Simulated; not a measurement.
Consider the formal exchange of groups at a Ge–Ge bond: `[OH][GeH2][GeH2][OH]` + `C=C[SiH2]O` → `O[SiH2]/C=[CH]\[GeH2][OH]` + `[OH][GeH3]`.

Calculated with an electronic-structure code (gas phase, PBE0-D4/def2-TZVP geometries, no zero-point term in ΔE). CCSD(T)/CBS adds triple-zeta CCSD(T) − MP2 to the extrapolated MP2 energy (def2 sets, frozen cores). For Ge outer-core shells are correlated without core-valence functions, which leaves a few kJ/mol of doubt a bond. Scalar relativity is left out up to krypton. Each species was taken in one conformer, which may not be the lowest.

```csv
species,SCS-MP2/def2-QZVPP energy (Eh)
`[OH][GeH2][GeH2][OH]`,-4305.63436
`C=C[SiH2]O`,-443.89317
`O[SiH2]/C=[CH]\[GeH2][OH]`,-2596.11478
`[OH][GeH3]`,-2153.40410
```

Work out ΔE.

ΔE = (-2596.11478) + (-2153.40410) − (-4305.63436) − (-443.89317) = 0.00865 Eh = +5.4 kcal/mol. CCSD(T)/CBS gives +6.1 kcal/mol.

Largest T1 diagnostic among the species: 0.012.

The D4 term adds −1.9 kcal/mol with B3LYP and −1.0 kcal/mol with PBE0; it sums over pairs of atoms, weighted by their polarisabilities, and B3LYP, whose exchange is more repulsive, gets the larger term. From PBE to PBE0 (25 % exact exchange), in def2-TZVPP and without D4, ΔE moves by −1.1 kcal/mol. In def2-TZVPP, CCSD(T) changes the Hartree–Fock value by −1.5 kcal/mol (the triples alone add −0.4 kcal/mol) and MP2 changes it by −2.2 kcal/mol.

B3LYP here is the variant with VWN-RPA as its local correlation; programs differ in this.

Wall times of runs on species here (6 to 14 atoms): PBE0-D4/def2-TZVPP single point (4 runs), 0.4 to 5.5 s each on 2 to 4 threads, plus one NVIDIA H100 GPU for one of the runs; PBE0-D4/def2-TZVP vibrational analysis (3 runs), 11 s to 4 min each on 2 to 4 threads. They ran on various AMD EPYC and Intel Xeon processors (where recorded). Some hosts and some GPUs were shared with other jobs. The program was a development build.
